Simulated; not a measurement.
Input (B3LYP-D3(BJ)/def2-TZVP):

Input:
```yaml
crystal:
  periodic: [false, false, false]
  atoms:
    - {symbol: Li, position_ang: [0.03205239, -0.01973412, -0.97592190]}
    - {symbol: Cl, position_ang: [0.01674970, -0.03304766, 0.98055370]}
basis:
  gaussian:
    orbitals: def2-TZVP
hamiltonian:
  xc: b3lyp
  dispersion: d3bj
relax: {f_tol: 0.002, max_steps: 150}
```

Output:

```
Functional definition: B3LYP
integrals: 0.01 GiB planned
392 factors; their error is unknown
mean field: 0.09 GiB planned
mean field evaluation 1: about -12728.8638 eV, gradient 2.3e1 eV
mean field evaluation 2: about -12728.2040 eV, gradient 3.1e1 eV
mean field evaluation 4: about -12730.3055 eV, gradient 7.4e-1 eV
mean field evaluation 8: about -12730.3364 eV, gradient 1.7e-3 eV
mean field -12730.33636363 eV, -467.8312324315 hartree, gradient 6.8e-6 eV, S^2 0.000000; 0 other end points of the search recorded, 0 dependent functions left out
the calculation of the forces begins
reference -12730.33654787 eV, -467.8312392024 hartree; 10, 10 occupied and 41, 41 virtual orbitals, 392 factors
relax step   1: F+E_penalty+E_count = -12730.37597458 eV  Δ(F+E_penalty+E_count) = +0.000e0 eV  max|allowed force component| = 6.167e-1 eV/Å  Δτ_max = 0.0000 Å  (23 SCF iters, accepted)
these checks for a lower state are left out or cut short: starts, cluster_reference, orbital_swaps, neighbouring_geometries, increment
integrals: 0.01 GiB planned
392 factors; their error is unknown
mean field: 0.09 GiB planned
mean field evaluation 16: about -12730.3485 eV, gradient 5.6e-2 eV
mean field -12730.34847224 eV, -467.8316774146 hartree, gradient 1.7e-5 eV, S^2 0.000000; 0 other end points of the search recorded, 0 dependent functions left out
the calculation of the forces begins
reference -12730.34865686 eV, -467.8316841992 hartree; 10, 10 occupied and 41, 41 virtual orbitals, 392 factors
relax step   2: F+E_penalty+E_count = -12730.38805737 eV  Δ(F+E_penalty+E_count) = -1.208e-2 eV  max|allowed force component| = 3.384e-1 eV/Å  Δτ_max = 0.0127 Å  (25 SCF iters, accepted)
these checks for a lower state are left out or cut short: starts, cluster_reference, orbital_swaps, neighbouring_geometries, increment
integrals: 0.01 GiB planned
392 factors; their error is unknown
mean field: 0.10 GiB planned
mean field -12730.35428036 eV, -467.8318908593 hartree, gradient 1.7e-5 eV, S^2 0.000000; 0 other end points of the search recorded, 0 dependent functions left out
the calculation of the forces begins
reference -12730.35446551 eV, -467.8318976632 hartree; 10, 10 occupied and 41, 41 virtual orbitals, 392 factors
relax step   3: F+E_penalty+E_count = -12730.39382659 eV  Δ(F+E_penalty+E_count) = -5.769e-3 eV  max|allowed force component| = 6.002e-3 eV/Å  Δτ_max = 0.0178 Å  (25 SCF iters, accepted)
these checks for a lower state are left out or cut short: starts, cluster_reference, orbital_swaps, neighbouring_geometries, increment
integrals: 0.01 GiB planned
392 factors; their error is unknown
mean field: 0.09 GiB planned
mean field -12730.35428160 eV, -467.8318909048 hartree, gradient 1.0e-5 eV, S^2 0.000000; 0 other end points of the search recorded, 0 dependent functions left out
the calculation of the forces begins
reference -12730.35446673 eV, -467.8318977083 hartree; 10, 10 occupied and 41, 41 virtual orbitals, 392 factors
relax step   4: F+E_penalty+E_count = -12730.39382859 eV  Δ(F+E_penalty+E_count) = -1.999e-6 eV  max|allowed force component| = 2.449e-5 eV/Å  Δτ_max = 0.0003 Å  (19 SCF iters, accepted)
integrals: 0.01 GiB planned
392 factors; their error is unknown
mean field: 0.09 GiB planned
mean field evaluation 32: about -12730.3543 eV, gradient 1.0e-5 eV
mean field -12730.35428160 eV, -467.8318909048 hartree, gradient 1.0e-5 eV, S^2 0.000000; 1 other end points of the search recorded, 0 dependent functions left out
the calculation of the forces begins
reference -12730.35446673 eV, -467.8318977083 hartree; 10, 10 occupied and 41, 41 virtual orbitals, 392 factors
Total energy: -12730.39401372 eV, -467.8333510334 hartree
Atom 0 at     0.032288    -0.019529    -1.006093 Å, force     0.000000     0.000000    -0.000024 eV/Å
Atom 1 at     0.016514    -0.033253     1.010725 Å, force    -0.000000    -0.000000     0.000024 eV/Å
Dipole moment:     0.011290     0.009823    -1.443460 e Å
```
